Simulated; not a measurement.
A set of 12 reactions (group exchange), with CCSD(T)/CBS values in kJ/mol:

```
                                                                        reaction      ΔE
                         `N=[C](Cl)[AlH][F]` + `CF` → `F[CH2][AlH][F]` + `N=CCl`    46.3
                    `O[Si](O)(F)Cl` + `C=C[SiH3]` → `C=C[SiH2][Si](O)(O)F` + HCl   110.9
                                  `CSC(C)C` + `F[SiH2]F` → `C[SiH](F)F` + `CCSC`   -51.8
`BC[SiH](F)Cl` + `[SiH3]O[SiH2][SiH3]` → `B[SiH]([SiH3])O[SiH3]` + `C[SiH](F)Cl`    33.5
                                  `O=C[SiH](O)CO` + BH₃ → `B[SiH](O)C=O` + CH₃OH     9.3
                    `[SeH]C1BO1` + `[F][AlH][F]` → `[F][Al]([F])[SeH]` + `B1CO1`  -152.2
                         `C=C=C([SiH3])[SiH3]` + `BF` → `C=C=C([SiH3])BF` + SiH₄   -26.8
                              `[OH][AlH][CH2]S` + CH₄ → `[CH3][AlH][CH2]S` + H₂O   127.6
                  `C=[CH][Al]([Cl])[Cl]` + SiH₄ → `[SiH3][Al]([Cl])[Cl]` + `C=C`     3.7
           `O=C[SeH]` + `[CH3][In]([NH2])[Cl]` → `[CH3][In]([Cl])[SeH]` + `NC=O`  -141.7
                                               `O=C(O)O` + BH₃ → `BC(=O)O` + H₂O   -13.1
                    `C=C[SiH2]S` + `C[SiH](F)Cl` → `C=C[Si](C)(F)Cl` + `[SiH3]S`    -3.5
```

Calculated with an electronic-structure code (gas phase, PBE0-D4/def2-TZVP geometries, no zero-point term in ΔE). CBS: MP2 limit from def2 TZ/QZ plus the TZ coupled-cluster correction, frozen cores. This one scheme is used for every species. DFT in def2-TZVPP. B3LYP here is the variant with VWN-RPA as its local correlation; programs differ in this. Elements past krypton have def2 core potentials. For In, Se outer-core shells are correlated without core-valence functions, which leaves a few kJ/mol of doubt a bond. Scalar relativity is left out up to krypton. One conformer a species, not always the lowest. Close contacts that the SMILES don't draw, and that count in the energies: S···Al 2.50 Å in `[CH3][AlH][CH2]S`.

Task: Give the mean, mean absolute and largest difference (level minus CCSD(T)/CBS, kJ/mol) for: PBE-D4, r2SCAN-D4, B3LYP-D4, ωB97X-V, r2SCAN, PBE0, B3LYP, SCS-MP2/def2-TZVPP, CCSD(T)/def2-TZVPP, HF/def2-QZVPP, MP2/def2-QZVPP, SCS-MP2/def2-QZVPP, MP2/CBS(def2), CCSD/CBS(def2). (An estimate is asked.)

Result: the program gave:
```json
{"level": "PBE-D4", "mean": "-5.9", "mean absolute": "7.5", "largest": "-18.6"}
{"level": "r2SCAN-D4", "mean": "-2.3", "mean absolute": "3.8", "largest": "8.2"}
{"level": "B3LYP-D4", "mean": "-0.5", "mean absolute": "3.7", "largest": "8.1"}
{"level": "ωB97X-V", "mean": "0.1", "mean absolute": "4.2", "largest": "15.8"}
{"level": "r2SCAN", "mean": "-2.3", "mean absolute": "4.2", "largest": "-9.1"}
{"level": "PBE0", "mean": "-5.1", "mean absolute": "7.0", "largest": "-14.5"}
{"level": "B3LYP", "mean": "-1.1", "mean absolute": "5.6", "largest": "12.2"}
{"level": "SCS-MP2/def2-TZVPP", "mean": "5.3", "mean absolute": "5.3", "largest": "11.3"}
{"level": "CCSD(T)/def2-TZVPP", "mean": "1.3", "mean absolute": "2.0", "largest": "8.0"}
{"level": "HF/def2-QZVPP", "mean": "3.5", "mean absolute": "13.1", "largest": "34.0"}
{"level": "MP2/def2-QZVPP", "mean": "3.7", "mean absolute": "4.0", "largest": "8.6"}
{"level": "SCS-MP2/def2-QZVPP", "mean": "4.6", "mean absolute": "4.6", "largest": "9.0"}
{"level": "MP2/CBS(def2)", "mean": "3.1", "mean absolute": "3.7", "largest": "8.6"}
{"level": "CCSD/CBS(def2)", "mean": "-0.2", "mean absolute": "2.1", "largest": "-4.7"}
```

The largest T1 diagnostic in the set is 0.019, for `BC(=O)O` (customary mark 0.02).

CCSD(T)/CBS is a level of theory with its own doubt, and the functionals carry their triple-zeta basis error, so these figures describe this set and don't rank the functionals.

Wall times of runs on species here (2 to 15 atoms): PBE-D4/def2-TZVPP single point (44 runs), 0.25 to 7 s each on 2 to 4 threads, plus one NVIDIA H100 GPU for 2 of the runs; B3LYP-D4/def2-TZVPP single point (44 runs), 0.25 to 13 s each on 2 to 4 threads, plus one NVIDIA H100 GPU for 2 of the runs; wB97X-V/def2-TZVPP single point (44 runs), 0.5 to 19 s each on 2 to 4 threads, plus one NVIDIA H100 GPU for 2 of the runs; CCSD(T)/def2-QZVPP single point (12 runs), 0.95 to 87 s each on 2 to 4 threads, plus one NVIDIA H100 GPU for 3 of the runs; PBE0-D4/def2-TZVP relaxation (44 runs), 0.65 s to 3.4 min each on 2 to 4 threads, plus one NVIDIA H100 GPU for 3 of the runs; PBE0-D4/def2-TZVP vibrational analysis (37 runs), 0.8 s to 4.4 min each on 2 to 4 threads. They ran on various AMD EPYC, Arm Neoverse and Intel Xeon processors (where recorded). Some hosts and some GPUs were shared, so the times are rough. The program was a development build.
